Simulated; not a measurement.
`[CH3][Y]([F])[F]` and `[CH3][Sc]([F])[F]` differ in one element.

PBE0-D4/def2-TZVP geometries, multiplicity 1.

Elements past krypton have def2 core potentials. Scalar relativity is left out up to krypton.

```
                                      property  `[CH3][Y]([F])[F]`
       HOMO–LUMO gap (ωB97M-V/def2-TZVPP) / eV                8.21
         HOMO energy (ωB97M-V/def2-TZVPP) / eV               -9.20
           HOMO energy (B3LYP/def2-TZVPP) / eV               -6.73
             LUMO energy (PBE/def2-TZVPP) / eV               -2.90
           LUMO energy (B3LYP/def2-TZVPP) / eV               -2.54
size of the dipole moment (PBE/def2-TZVPP) / D                2.78
```

Problem. Give the same properties after the change, and the shifts. (Estimate.)

Solution. The calculation gave: 
```tsv
property	`[CH3][Sc]([F])[F]`	shift
HOMO–LUMO gap (ωB97M-V/def2-TZVPP) / eV	9.04	0.83
HOMO energy (ωB97M-V/def2-TZVPP) / eV	-9.76	-0.56
HOMO energy (B3LYP/def2-TZVPP) / eV	-7.23	-0.50
LUMO energy (PBE/def2-TZVPP) / eV	-3.26	-0.36
LUMO energy (B3LYP/def2-TZVPP) / eV	-2.74	-0.20
size of the dipole moment (PBE/def2-TZVPP) / D	0.75	-2.03
```

With PBE0 the HOMO falls by 0.50 eV and the LUMO falls by 0.16 eV, so the gap widens by about 0.34 eV. PBE moves the HOMO by -0.40 eV and ωB97M-V by -0.56 eV. Dipoles are sizes alone; their direction can turn.

B3LYP here is the variant with VWN-RPA as its local correlation; programs differ in this.

Wall times of runs on species here (7 atoms): PBE0-D4/def2-TZVPP single point (2 runs), 1.4 to 1.9 s each; B97M-V/def2-TZVPP single point (2 runs), 3.9 to 7 s each; wB97M-V/def2-TZVPP single point (2 runs), 5.5 to 8.5 s each; PBE0-D4/def2-TZVP relaxation (2 runs), 13 s each; PBE0-D4/def2-TZVP vibrational analysis (2 runs), 35 to 57 s each. They ran on 4 threads of Arm Neoverse V2 (where recorded). Some hosts were shared, and the program was a development build.
